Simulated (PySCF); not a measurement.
Write Cartesian coordinates for InChI=1S/C4H8BBr/c6-5-4-2-1-3-4/h4-5H,1-3H2 as optimised with PBE0-D3(BJ)/def2-SVP.

```
atom  x, y, z in Å
Br1   -3.1283    1.0563    1.5897
B2    -2.4083    0.3812   -0.0483
C3    -0.8867    0.3962   -0.3437
C4    -0.2206   -1.0106   -0.1306
C5     1.0322   -0.2840    0.3899
C6     0.1863    0.9843    0.5955
H7    -3.2058   -0.1243   -0.7998
H8    -0.7173    0.7019   -1.3910
H9    -0.1232   -1.6579   -1.0148
H10   -0.7183   -1.5870    0.6658
H11    1.7745   -0.1500   -0.4125
H12    1.5419   -0.7141    1.2652
H13    0.6315    1.9483    0.3080
H14   -0.1905    1.0735    1.6264
```

Any rigid rotation of these coordinates is as good. Atoms count from 1 in this order. The 4-membered ring C3–C4–C5–C6 has internal angles of 87.9° to 89.2°; it is puckered, 0.12 Å rms from its mean plane, widest ring torsion 18°. Of the pairs four or more bonds apart, Br1···H14 is among the closest relative to their van der Waals radii: 2.94 Å, 96 % of the sum of Bondi's values. B2 (three-coordinate boron) is planar (angles 122.3°, 122.0° and 115.6°, sum 359.9°, 0.03 Å off the plane of its three neighbours). The C–C distances run from 1.538 Å (C5–C6, drawn single) to 1.571 Å (C3–C4, drawn single), a spread of 0.033 Å.

Bonds between heavy atoms (Å): Br1–B2 1.912, B2–C3 1.550, C3–C4 1.571, C4–C5 1.539, C5–C6 1.538, C3–C6 1.543.

Theory: PySCF, PBE0-D3(BJ)/def2-SVP geometry optimisation, gas phase.

Point group: C1 (no symmetry element, even within 0.4 Å). No frequency check. One conformer, not necessarily the lowest (Br1–B2–C3–C4 102°, B2–C3–C4–C5 -144°, C3–C4–C5–C6 17°, C4–C5–C6–C3 -18°, B2–C3–C6–C5 133°).

The PBE0-D3(BJ)/def2-SVP geometry optimisation behind this (14 atoms in its input) needed 2.5 min of wall time on one thread of Arm Neoverse V1, with a peak memory of 0.56 GiB. The host was shared with other jobs, which can slow a run.
